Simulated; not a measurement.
Values are calculated unless marked as measured or tabulated.
All-electron atom: Sr3+ in [Ar] 3d10 4s2 4p5. Level of theory: scalar-relativistic Kohn-Sham, PBE, spin-polarised, spherical densities, finite nucleus; open shells are filled with parallel spins first (spin-orbit coupling, left out, can overturn this in heavy ions); Fermi nuclear charge, rms radius 4.224 fm (a radial shooting solver on a logarithmic mesh with Libxc functionals).

Normalised radial functions P(r) = r R(r), r in bohr:

r,3p down,3d up
0.005521,0.0198,0.0002
0.00719,0.0317,0.0004
0.009362,0.0506,0.0008
0.01209,0.0789,0.0017
0.01575,0.1228,0.0036
0.02034,0.1853,0.0072
0.02649,0.2759,0.0146
0.03449,0.3966,0.0291
0.04455,0.5388,0.0554
0.05801,0.6934,0.1042
0.07494,0.8120,0.1852
0.09758,0.8351,0.3187
0.1271,0.6747,0.5154
0.1641,0.2884,0.7645
0.2137,-0.3202,1.0506
0.2761,-0.9652,1.2927
0.3595,-1.4410,1.4185
0.4681,-1.5230,1.3510
0.6046,-1.2285,1.1062
0.7873,-0.7454,0.7521
1.017,-0.3406,0.4226
1.324,-0.1058,0.1814
1.724,-0.0209,0.0562
2.228,-0.0025,0.0121
2.9,-0.0001,0.0015
3.747,0.0000,0.0001
4.879,0.0000,0.0000

3p down: eigenvalue -286.33 eV, 1 radial node at r = 0.188 bohr, <r> = 0.498 bohr, 90 % of the charge inside 0.756 bohr. 3d up: eigenvalue -158.33 eV, 0 radial nodes, <r> = 0.498 bohr, 90 % of the charge inside 0.807 bohr.

Time and hardware: the run behind this took 0.12 s of wall time on one thread (processor not recorded).
